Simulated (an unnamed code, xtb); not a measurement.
Relative energy of two isomers of C4H6B2S

We compare a, `Bc1csc(B)c1`, a singlet, with b, `Bc1ccsc1B`, a singlet. Both are isolated molecules in the gas phase, relaxed with PBE-D3(BJ)/def2-SVP; the shapes shown needn't be the lowest conformers.

a (Å):

```xyz
13

C    -1.2658   -0.8964    0.3389
C    -1.0996   -1.2407   -1.0194
C     1.0990   -0.6574    0.0469
C     0.0055   -0.5705    0.9135
B    -2.6260   -0.8859    1.0538
B     2.5750   -0.3870    0.3140
S     0.5196   -1.1645   -1.5435
H    -2.6974   -0.5776    2.2287
H    -3.6372   -1.1861    0.4463
H    -1.8981   -1.5357   -1.7146
H     2.9107   -0.0409    1.4308
H     3.4073   -0.5117   -0.5637
H     0.1291   -0.2701    1.9647
```

b (Å):

```tsv
atom	x (Å)	y (Å)	z (Å)
C	-0.4835	-0.4063	-0.0088
C	0.5330	0.2652	-0.7605
C	1.8197	-0.1610	-0.4636
C	0.0717	-1.3703	0.8821
B	-1.9921	-0.1113	-0.1563
B	-0.5775	-2.3315	1.8825
S	1.8097	-1.3898	0.7389
H	-2.8217	-0.7032	0.5014
H	-2.3498	0.7370	-0.9538
H	0.3160	1.0456	-1.5036
H	2.7645	0.1927	-0.8976
H	0.1256	-3.0741	2.5422
H	-1.7822	-2.3553	2.0188
```

Runs give these differences E(b) − E(a): GFN2-xTB +0.083 eV; HF/STO-3G +0.181 eV (at GFN2-xTB geometries); r2SCAN-D4/def2-SVP +0.108 eV (at GFN2-xTB geometries).

Task: Estimate E(b) − E(a) at the level CCSD(T)/def2-SVP + ΔMP2/def2-TZVPP.

Result: Calculated at CCSD(T)/def2-SVP + ΔMP2/def2-TZVPP: E(b) − E(a) = +0.096 eV, so structure a lies lower.

How the difference moves with the method:

```tsv
level	geometry	E(b) − E(a) (eV)	departure from the last row (eV)	job, with rough time for the two
GFN2-xTB	GFN2-xTB	+0.083	−0.013	optimisation
HF/STO-3G	GFN2-xTB	+0.181	+0.085	single point, 0.56 s
r2SCAN-D4/def2-SVP	GFN2-xTB	+0.108	+0.012	single point, 4.6 s
PBE-D3(BJ)/def2-SVP	PBE-D3(BJ)/def2-SVP	+0.099	+0.003	optimisation, 20 s
HF/def2-SVP	PBE-D3(BJ)/def2-SVP	+0.194	+0.098	part of the CCSD(T) run
MP2/def2-SVP	PBE-D3(BJ)/def2-SVP	+0.085	−0.011	part of the CCSD(T) run
CCSD(T)/def2-SVP	PBE-D3(BJ)/def2-SVP	+0.118	+0.022	single point
CCSD(T)/def2-SVP + ΔMP2/def2-TZVPP	PBE-D3(BJ)/def2-SVP	+0.096		single point, 53 s
```

As drawn, both hold the same kinds of bond in the same numbers.

The levels shown agree on the order. The largest departure from CCSD(T)/def2-SVP + ΔMP2/def2-TZVPP is that of HF/def2-SVP, 0.098 eV. The last row adds to CCSD(T) the change of the MP2 difference between the two basis sets, here −0.022 eV.

With thermal terms from frequencies at re-optimised GFN2-xTB minima (ideal gas, soft modes damped towards free rotors, one conformer each, 298.15 K, 1 atm): on the last row, ΔE + ΔZPE = +0.092, ΔH = +0.096, ΔG = +0.084 eV.

The correlated steps freeze 11 core orbitals. Run with the unnamed code, xtb 6.7.1; the last row on 2 threads of Intel(R) Xeon(R) Platinum 8375C CPU @ 2.90GHz (Ice Lake) on a shared host.
